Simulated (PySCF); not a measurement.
Stepwise substitution at one centre (B N(CH3)2-I). Isolated molecules, 0 K electronic values unless said otherwise. One relaxed conformer stands for each flexible species; it need not be the lowest. Strings in code marks are SMILES.

Calculation: PySCF 2.14.0 with PBE-D3(BJ)/def2-TZVP // B3LYP-D3(BJ)/def2-SVP. All candidates: neutral, multiplicity 1. Excitations are Tamm–Dancoff values on a coarser integration grid. The basis has no diffuse functions, so Rydberg states are missing or too high.

```
Property              Result
-------------------  -------
T1 excitation (TDA)  4.59 eV
S1 excitation (TDA)  5.12 eV
HOMO–LUMO gap        4.87 eV
```

Task: Say which member has these values.
A) `IB(I)I`
B) `CN(C)B(N(C)C)N(C)C`
C) `CN(C)B(I)N(C)C` (C–N–B–I torsion 150°, I–B–N–C torsion -24°)
D) `CN(C)B(I)I` (C–N–B–I torsion 0°)

Result: C, `CN(C)B(I)N(C)C` (C–N–B–I torsion 150°, I–B–N–C torsion -24°). The others give `CN(C)B(N(C)C)N(C)C`: 4.59 eV, 4.65 eV, 4.64 eV; `IB(I)I`: 2.93 eV, 3.08 eV, 3.01 eV; `CN(C)B(I)I` (C–N–B–I torsion 0°): 4.43 eV, 4.55 eV, 4.51 eV
